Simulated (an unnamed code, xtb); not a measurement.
One start relaxed at several levels (xtb for GFN2-xTB, else the unnamed code in def2-TZVP; the unnamed code runs restricted): C4H4S2 (intended: SMILES Cc1c(S)c1=S), every atom displaced at random, sigma 0.45 A.

```xyz
10

C      0.2500    -0.7903     0.9426
C     -0.4529     0.2721    -0.1361
C     -0.4599     0.3689    -1.4695
S      1.4297     1.7205    -1.6019
C     -1.4556     0.6444     0.2735
S     -3.0331    -0.1998    -0.6001
H      0.6228    -1.4378     1.3525
H      0.4314    -0.5864     1.9233
H      1.4420    -2.2834    -0.1205
H      1.2254     2.2918    -0.5637
```
Charge 0, spin multiplicity 1.

Bonds are judged by distance (1.2 times the sum of covalent radii, 1.32 for bridging hydrogen, 1.5 where pieces are held stiffly; atoms across a flat four-ring of two O, N, S or halogen bridges, and doubly bridged s-block atoms, are not joined).

```json
[
 {"level": "GFN2-xTB", "first stationary point": "minimum", "lowering from it (kcal/mol)": "0.0", "final structure": "lost C–C (bonds: 3 C–C, 3 C–H, 2 C–S, 1 H–S)", "point group": "Cs", "C–C bonds (Å)": "1.346 to 1.490", "C–S bonds (Å)": "1.572 to 1.625", "C–H bonds (Å)": "1.086 to 1.089", "lowest mode (cm⁻¹)": "47", "rough cost (core-s, shared machine)": "-"},
 {"level": "PBE0-D3(BJ)", "first stationary point": "minimum", "lowering from it (kcal/mol)": "0.0", "final structure": "same bonds", "point group": "Cs", "C–C bonds (Å)": "1.343 to 1.465", "C–S bonds (Å)": "1.620 to 1.695", "C–H bonds (Å)": "1.090 to 1.093", "lowest mode (cm⁻¹)": "75", "rough cost (core-s, shared machine)": "1000"}
]
```

GFN2-xTB: Another start of this set ends 28.4 kcal/mol lower at this level (bonds 3 C–C, 4 C–H, 1 C–S, 1 S–S; Cs).
